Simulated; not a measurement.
Reaction (ligand exchange at the Si–O bond): `O[SiH2]OCF` + `F[Si](S)(Cl)Cl` → `O[SiH2]S[Si](F)(Cl)Cl` + `OCF`

Gas-phase electronic energies from the program, PBE0-D4/def2-TZVP geometries. CCSD(T)/CBS is the MP2 limit (def2-TZVPP, def2-QZVPP) plus CCSD(T) − MP2 in def2-TZVPP, frozen cores. This one scheme is used for every species. DFT in def2-TZVPP. One conformer a species, not always the lowest.

`O[SiH2]OCF`:

Z-matrix (Å, degrees):
```
Si
O 1 1.653
O 1 1.640 2 111.8
H 1 1.475 2 111.6 3 -117.3
H 1 1.480 2 103.2 3 120.7
C 2 1.373 1 125.6 3 56.3
H 3 0.958 1 118.2 2 71.4
F 6 1.376 2 110.5 1 68.0
H 6 1.092 2 108.5 1 -174.3
H 6 1.096 2 111.9 1 -51.0
```

`F[Si](S)(Cl)Cl`:

Z-matrix (Å, degrees):
```
Si
S 1 2.099
Cl 1 2.021 2 107.3
F 1 1.581 2 111.6 3 -118.5
Cl 1 2.027 2 112.9 3 122.3
H 2 1.346 1 92.8 3 -175.8
```

`O[SiH2]S[Si](F)(Cl)Cl`:

Z-matrix (Å, degrees):
```
Si
S 1 2.165
O 1 1.632 2 112.7
H 1 1.475 2 104.5 3 -116.1
H 1 1.482 2 107.4 3 123.8
Si 2 2.090 1 97.2 3 -76.0
H 3 0.960 1 117.3 2 63.4
F 6 1.595 2 109.4 1 40.3
Cl 6 2.021 2 109.9 1 158.9
Cl 6 2.026 2 114.1 1 -77.9
```

`OCF`:

Z-matrix (Å, degrees):
```
C
F 1 1.381
O 1 1.370 2 111.1
H 1 1.091 2 107.8 3 -117.4
H 1 1.096 2 106.3 3 123.2
H 3 0.962 1 109.3 2 70.7
```

```csv
level,ΔE (kcal/mol)
r2SCAN-D4,5.2
ωB97X-V,6.3
```

**Question.** What does CCSD(T)/CBS give? (An estimate is asked.)

**Answer.** Computed: +6.2 kcal/mol. The listed levels differ from it by -1.0, 0.1 kcal/mol.

Largest T1 diagnostic among the species: 0.012.

From PBE to PBE0 (25 % exact exchange), in def2-TZVPP and without D4, ΔE moves by +0.7 kcal/mol. The D4 term adds −2.3 kcal/mol with B3LYP and −1.3 kcal/mol with PBE0; it sums over pairs of atoms, weighted by their polarisabilities, and B3LYP, whose exchange is more repulsive, gets the larger term.

B3LYP here is the variant with VWN-RPA as its local correlation; programs differ in this.

CCSD(T)/CBS has its own doubt, a few kJ/mol and more with outer-core shells, so smaller differences from it don't rank the levels.

Wall times of runs on species here (6 to 10 atoms): PBE0-D4/def2-TZVPP single point (4 runs), 0.9 to 10 s each on 2 to 4 threads, plus one NVIDIA H100 GPU for one of the runs; wB97X-V/def2-TZVPP single point (4 runs), 2.6 to 17 s each on 2 to 4 threads, plus one NVIDIA H100 GPU for one of the runs; PBE0-D4/def2-TZVP vibrational analysis, 24 s on 2 threads; PBE0-D4/def2-TZVP relaxation (4 runs), 6.5 s to 2.8 min each on 2 to 4 threads, plus one NVIDIA H100 GPU for one of the runs. They ran on AMD EPYC 7R13 or Arm Neoverse N1 (where recorded). Some hosts and some GPUs were shared, so the times are rough. The program was a development build.
